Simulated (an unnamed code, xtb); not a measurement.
**Two structures of C2H9BOSi**

Structure X is `B[Si](C)(C)O`, a singlet and structure Y is a singlet given by its coordinates. Both are isolated molecules in the gas phase, relaxed with B3LYP/def2-SVP; the shapes shown needn't be the lowest conformers.

X (Å):

```yaml
atoms:
  - { symbol: C, position_ang: [0.4841, 0.1372, 0.1373] }
  - { symbol: C, position_ang: [-2.2896, -1.0555, -0.5054] }
  - { symbol: B, position_ang: [-1.8244, 1.9710, -1.2781] }
  - { symbol: O, position_ang: [-0.2759, -0.3576, -2.5444] }
  - { symbol: Si, position_ang: [-0.9488, 0.1579, -1.0828] }
  - { symbol: H, position_ang: [-2.2495, 2.3691, -2.3393] }
  - { symbol: H, position_ang: [-2.0068, 2.6997, -0.3303] }
  - { symbol: H, position_ang: [0.1458, 0.4122, 1.1496] }
  - { symbol: H, position_ang: [0.9309, -0.8697, 0.1855] }
  - { symbol: H, position_ang: [1.2770, 0.8412, -0.1616] }
  - { symbol: H, position_ang: [-1.8599, -2.0683, -0.4208] }
  - { symbol: H, position_ang: [-2.6925, -0.7738, 0.4818] }
  - { symbol: H, position_ang: [-3.1344, -1.1095, -1.2117] }
  - { symbol: H, position_ang: [-0.7969, -0.1765, -3.3351] }
```

Y (Å):

| atom | x (Å) | y (Å) | z (Å) |
| --- | --- | --- | --- |
| C | -0.0994 | 0.3193 | -1.7969 |
| C | -0.4909 | -0.0138 | 1.0245 |
| B | 0.4214 | 1.5667 | -0.8925 |
| O | 0.6094 | 0.8919 | 0.6517 |
| Si | -1.2358 | -0.6388 | -0.6549 |
| H | -0.4134 | 2.4317 | -0.6914 |
| H | 1.5474 | 1.9818 | -1.1097 |
| H | -0.6451 | 0.6816 | -2.6838 |
| H | 0.7172 | -0.3292 | -2.1608 |
| H | -2.6762 | -0.2541 | -0.7142 |
| H | -1.1512 | -2.1315 | -0.7091 |
| H | -0.0905 | -0.7848 | 1.6993 |
| H | -1.1954 | 0.6038 | 1.5997 |
| H | 1.4538 | 0.4190 | 0.6638 |

Close contacts (Å): C1–B3 1.63, C1–Si5 1.87, C2–O4 1.47, C2–Si5 1.94, B3–O4 1.70, C1–H8 1.10, C1–H9 1.10, C2–H12 1.10, C2–H13 1.10, B3–H6 1.22, B3–H7 1.22, O4–H14 0.97, Si5–H10 1.49, Si5–H11 1.50.

Quicker runs give these differences E(Y) − E(X): GFN2-xTB +14.3 kcal/mol; HF/STO-3G −14.0 kcal/mol (at GFN2-xTB geometries); r2SCAN-D4/def2-SVP +20.4 kcal/mol (at GFN2-xTB geometries).

**Question.** Estimate E(Y) − E(X) at the level CCSD(T)/def2-SVP + ΔMP2/def2-TZVPP.

**Answer.** Calculated at CCSD(T)/def2-SVP + ΔMP2/def2-TZVPP: E(Y) − E(X) = +28.8 kcal/mol, so structure X lies lower.

Level by level:

| level | geometry | E(Y) − E(X) (kcal/mol) | departure from the last row (kcal/mol) | job, with rough time for the two |
| --- | --- | --- | --- | --- |
| GFN2-xTB | GFN2-xTB | +14.3 | −14.5 | optimisation |
| HF/STO-3G | GFN2-xTB | −14.0 | −42.8 | single point, 1.3 s |
| r2SCAN-D4/def2-SVP | GFN2-xTB | +20.4 | −8.4 | single point, 9.6 s |
| B3LYP/def2-SVP | B3LYP/def2-SVP | +23.2 | −5.6 | optimisation, 3.1 min |
| HF/def2-SVP | B3LYP/def2-SVP | +31.9 | +3.1 | part of the CCSD(T) run |
| MP2/def2-SVP | B3LYP/def2-SVP | +22.1 | −6.7 | part of the CCSD(T) run |
| CCSD(T)/def2-SVP | B3LYP/def2-SVP | +21.3 | −7.5 | single point |
| CCSD(T)/def2-SVP + ΔMP2/def2-TZVPP | B3LYP/def2-SVP | +28.8 |  | single point, 1.7 min |

HF/STO-3G puts the two in the other order. The largest departure from CCSD(T)/def2-SVP + ΔMP2/def2-TZVPP is that of HF/STO-3G, 42.8 kcal/mol. The last row adds to CCSD(T) the change of the MP2 difference between the two basis sets, here +7.5 kcal/mol, a large step that makes the value less sure.

With thermal terms from frequencies at re-optimised GFN2-xTB minima (ideal gas, soft modes damped towards free rotors, one conformer each, 298.15 K, 1 atm): on the last row, ΔE + ΔZPE = +29.2, ΔH = +27.4, ΔG = +31.6 kcal/mol.

The correlated steps freeze 9 core orbitals. Codes used: unnamed code, xtb 6.7.1; the last row on 2 threads of AMD EPYC (Zen 3) on a shared host.
